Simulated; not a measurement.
The numbers below are computed, except where a source is named.
Ag IV, 44 electrons, occupied as [Kr] 4d8.

Level of theory: Dirac Kohn-Sham, PBEsol, spin-unpolarised, spherical densities, finite nucleus; open shells are shared between the two j in proportion to 2j + 1; Fermi nuclear charge, rms radius 4.5454 fm (a radial shooting solver on a logarithmic mesh with Libxc functionals).

Energy parts (eV):
total: -144551.544
kinetic: 151264.762
electron-nucleus: -348935.809
Hartree: 57082.440
exchange-correlation: -3962.938

Orbitals (lengths in bohr, moments of r in powers of bohr):
| orbital | occ. | eigenvalue (eV) | <1/r> | <r^4> |
|---|---|---|---|---|
| 1s1/2 | 2 | -25339.67 | 49.41 | 4.457e-06 |
| 2s1/2 | 2 | -3764.057 | 11.38 | 0.0007913 |
| 2p1/2 | 2 | -3501.347 | 11.37 | 0.0005152 |
| 2p3/2 | 4 | -3326.175 | 10.68 | 0.0005939 |
| 3s1/2 | 2 | -722.0373 | 3.981 | 0.03710 |
| 3p1/2 | 2 | -617.5194 | 3.888 | 0.03673 |
| 3p3/2 | 4 | -586.5947 | 3.721 | 0.04115 |
| 3d3/2 | 4 | -401.3871 | 3.557 | 0.03726 |
| 3d5/2 | 6 | -395.1556 | 3.514 | 0.03863 |
| 4s1/2 | 2 | -133.5118 | 1.532 | 1.291 |
| 4p1/2 | 2 | -100.3262 | 1.415 | 1.777 |
| 4p3/2 | 4 | -95.0860 | 1.362 | 2.004 |
| 4d3/2 | 3.2 | -44.1187 | 1.072 | 5.911 |
| 4d5/2 | 4.8 | -43.4468 | 1.059 | 6.171 |

The highest occupied level is 4d5/2 at -43.447 eV. Summed over all electrons, <r^2> = 26.09 bohr^2, which gives a Langevin (diamagnetic) susceptibility term of -20.7 x 10^-6 cm^3/mol. For comparison, the ionisation energy in NIST's Atomic Spectra Database is 49 eV (theoretical). In exact Kohn-Sham theory the highest level is minus the ionisation energy, but local and semilocal functionals leave it too shallow, through self-interaction and a potential that decays too fast; potentials with the right tail come closer.

Beside tabulated values, note that spin-unpolarised runs miss the spin-polarisation part of the exchange energy of open shells.

Run time: the run behind this took 0.1 s of wall time on one thread (processor not recorded).
